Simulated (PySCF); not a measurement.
Mean polarisability (bohr³) of eight compounds of closed-shell metals: PBE beside PBE0, computed with PySCF for isolated molecules in the bases named; differences from unrounded values. The eight are the first of their class met in an unordered collection, after screening for sound electronic states; none was chosen by its value. Each molecule has one DFT geometry for both levels.

```csv
molecule,basis,PBE0
"Al(F)(NCO)(OH) (CHAlFNO2), SMILES O=C=[N][Al]([OH])[F]",def2-TZVP,42.0
"Al(F)(Me)2(OH2) (C2H8AlFO), SMILES O.[CH3][Al]([F])[CH3] (of its parts, which are bonded in the computed structure), neutral, multiplicity 1",def2-TZVP,55.6
"Zn(SeH)(GeH3) (GeH4SeZn), SMILES [GeH3][Zn][SeH]",def2-TZVPD,98.2
"Zn(OMe)(NH2) (CH5NOZn), SMILES C[O][Zn][NH2]",def2-TZVP,47.8
"CH3AlCl2O, SMILES C[O][Al]([Cl])[Cl]",def2-TZVP,60.6
"Al2(mu-H)2(F)4 (Al2F4H2), SMILES [F][AlH][F].[F][AlH][F] (of the two monomers; the molecule is their bridged dimer), neutral, multiplicity 1",def2-TZVP,41.8
"H₄O₂SiZn, SMILES [OH][Zn][O][SiH3]",def2-TZVP,53.1
"Ga(F)(SiH3)2 (FGaH6Si2), SMILES [F][Ga]([SiH3])[SiH3]",def2-TZVP,93.9
```

Task: Estimate the PBE values and say how PBE differs from PBE0 over the set. (The exact figures need the calculation; the answer reports its results.)

Result: 
```
molecule                                                                                                                                        PBE  difference
--------------------------------------------------------------------------------------------------------------------------------------------  -----  ----------
Al(F)(NCO)(OH) (CHAlFNO2), SMILES O=C=[N][Al]([OH])[F]                                                                                         44.8         2.8
Al(F)(Me)2(OH2) (C2H8AlFO), SMILES O.[CH3][Al]([F])[CH3] (of its parts, which are bonded in the computed structure), neutral, multiplicity 1   58.5         3.0
Zn(SeH)(GeH3) (GeH4SeZn), SMILES [GeH3][Zn][SeH]                                                                                              103.2         5.0
Zn(OMe)(NH2) (CH5NOZn), SMILES C[O][Zn][NH2]                                                                                                   51.7         4.0
CH3AlCl2O, SMILES C[O][Al]([Cl])[Cl]                                                                                                           63.8         3.2
Al2(mu-H)2(F)4 (Al2F4H2), SMILES [F][AlH][F].[F][AlH][F] (of the two monomers; the molecule is their bridged dimer), neutral, multiplicity 1   45.2         3.4
H₄O₂SiZn, SMILES [OH][Zn][O][SiH3]                                                                                                             57.2         4.1
Ga(F)(SiH3)2 (FGaH6Si2), SMILES [F][Ga]([SiH3])[SiH3]                                                                                          98.4         4.5
```
PBE lies below PBE0 in 0 and above it in 8 of the eight; the mean signed difference is 3.8 and the largest 5.0 bohr³.
